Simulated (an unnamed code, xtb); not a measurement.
Final energies of C2H9NSi (drawn as C[SiH2]CN), multiplicity 1 in kcal/mol relative to the start "force-field geometry of the drawing", each level at its own relaxed geometry (xtb for GFN2-xTB, else the unnamed code in def2-TZVP; the unnamed code runs restricted). A few starts can't show that the lowest structure is among them.

The structure taken as zero, at PBE0/def2-TZVP:

```xyz
13

C      1.2198     0.9961    -0.8858
Si     0.4501    -0.6996    -0.6739
C     -0.6495    -0.7698     0.8575
N     -1.6548     0.2888     0.8260
H      1.8205     1.2716    -0.0152
H      1.8723     1.0152    -1.7618
H      0.4516     1.7599    -1.0312
H      1.5252    -1.7234    -0.5231
H     -0.3498    -1.0397    -1.8823
H     -0.0210    -0.7810     1.7632
H     -1.1608    -1.7382     0.8321
H     -1.2193     1.2006     0.8784
H     -2.2842     0.2196     1.6161
```
Charge 0, spin multiplicity 1.

```
start                                                                                                                                                           ends at PBE0 as  GFN2-xTB   PBE  PBE0
----------------------------------------------------------------------------------  -------------------------------------------------------------------------------------------  --------  ----  ----
torsions set: C1-Si2-C3-N4 = 180 deg, H5-C1-Si2-C3 = 60 deg, Si2-C3-N4-H12 = 0 deg  same bonds (Cs); against the zero: another conformation, C–Si–C–N torsions 180° against 54°      -0.9  -0.2   [?]
force-field geometry of the drawing                                                                                                                             same bonds (C1)       0.0   0.0   0.0
```

Q: Estimate the withheld PBE0 energies.

A: 
- torsions set: C1-Si2-C3-N4 = 180 deg, H5-C1-Si2-C3 = 60 deg, Si2-C3-N4-H12 = 0 deg, PBE0: 0.2
